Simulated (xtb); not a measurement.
Input for xtb:
```
$ xtb mol.xyz --gfn 0 --chrg -1 --json

# file mol.xyz
10

N     -0.00257057     0.00016295     1.38395379
C      0.00286033    -0.00018132    -1.53995306
C      0.01440886     1.12439782     0.66353930
C     -0.01687418    -1.12424154     0.66374596
C     -0.01481043    -1.15986852    -0.71297161
C      0.01745938     1.15970060    -0.71318479
H      0.02606951     2.04296628     1.26508679
H     -0.03076978    -2.04266832     1.26546228
H     -0.02765064    -2.14691273    -1.19244289
H      0.03208109     2.14663188    -1.19283749
```

Task: What does this run give for the total energy, HOMO-LUMO gap, partial charges in atom order?

Result: 
```json
{
  "total_energy": "-17.106782 Ha",
  "HOMO-LUMO gap": "2.45 eV",
  "partial_charges_in_atom_order": "N1 -0.86, C2 -0.26, C3 0.27, C4 0.27, C5 -0.14, C6 -0.14, H7 -0.05, H8 -0.05, H9 -0.02, H10 -0.02"
}
```
